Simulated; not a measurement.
Calculated with an electronic-structure code (gas phase, PBE0-D4/def2-TZVP geometries, no zero-point term in ΔE). CCSD(T)/CBS is the MP2 limit (def2-TZVPP, def2-QZVPP) plus CCSD(T) − MP2 in def2-TZVPP, frozen cores. DFT in def2-TZVPP. B3LYP here is the variant with VWN-RPA as its local correlation; programs differ in this. Each species was taken in one conformer, which may not be the lowest.

`NC[SiH2]O` + `OCF` → `O[SiH2]OCF` + CH₃NH₂  (ligand exchange at the Si–C bond)

`NC[SiH2]O`:

```xyz
11

N     1.249    0.028    0.732
C     0.328   -0.820   -0.035
Si   -1.176    0.244   -0.420
O    -0.598    1.683   -0.976
H     2.164   -0.396    0.813
H     0.905    0.168    1.674
H     0.073   -1.776    0.443
H     0.803   -1.061   -0.992
H    -1.973    0.427    0.829
H    -2.050   -0.354   -1.460
H     0.276    1.858   -0.606
```

`OCF`:

Z-matrix (Å, degrees):
```
C
F 1 1.381
O 1 1.370 2 111.1
H 1 1.091 2 107.8 3 -117.4
H 1 1.096 2 106.3 3 123.2
H 3 0.962 1 109.3 2 70.7
```

`O[SiH2]OCF`:

Z-matrix (Å, degrees):
```
Si
O 1 1.653
O 1 1.640 2 111.8
H 1 1.475 2 111.6 3 -117.3
H 1 1.480 2 103.2 3 120.7
C 2 1.373 1 125.6 3 56.3
H 3 0.958 1 118.2 2 71.4
F 6 1.376 2 110.5 1 68.0
H 6 1.092 2 108.5 1 -174.3
H 6 1.096 2 111.9 1 -51.0
```

CH₃NH₂:

Cartesian coordinates in Å:
```
C 0.263 -0.424 -0.271
N -0.504 0.423 0.626
H 0.742 0.094 -1.115
H -0.388 -1.199 -0.683
H 1.047 -0.934 0.294
H -1.243 0.897 0.123
H 0.084 1.143 1.026
```

Is it downhill or uphill in electronic energy at CCSD(T)/CBS, and by how much? (Best estimate.)

The calculation gave: Downhill: ΔE = -108.6 kJ/mol.

What do these levels give: r2SCAN-D4, B3LYP, HF/def2-TZVPP, CCSD/def2-TZVPP, HF/def2-QZVPP, HF/CBS(def2)? (Best estimate.)

The program gave: r2SCAN-D4 -106.6, B3LYP -111.9, HF/def2-TZVPP -128.4, CCSD/def2-TZVPP -111.1, HF/def2-QZVPP -130.1, HF/CBS(def2) -130.3 kJ/mol.

Largest T1 diagnostic among the species: 0.012.

From PBE to PBE0 (25 % exact exchange), in def2-TZVPP and without D4, ΔE moves by −4.5 kJ/mol. In def2-TZVPP, CCSD(T) changes the Hartree–Fock value by +20.0 kJ/mol (the triples alone add +2.6 kJ/mol) and MP2 changes it by +18.2 kJ/mol.

Wall-clock times of runs on species here (6 to 11 atoms): PBE0-D4/def2-TZVPP single point (4 runs), 0.9 to 3.9 s each on 2 to 4 threads; r2SCAN-D4/def2-TZVPP single point (4 runs), 1.6 to 7 s each on 2 to 4 threads; MP2/def2-QZVPP single point (4 runs), 4.3 to 27 s each on 2 to 4 threads; PBE0-D4/def2-TZVP vibrational analysis (3 runs), 24 s to 2.5 min each on 2 threads; PBE0-D4/def2-TZVP relaxation (4 runs), 4.4 s to 2.8 min each on 2 to 4 threads; CCSD(T)/def2-TZVPP single point (4 runs), 7 s to 6.1 min each on 2 to 4 threads. They ran on Arm Neoverse N1 or Arm Neoverse V2 (where recorded). Some hosts were shared, so the times are rough. The program was a development build.
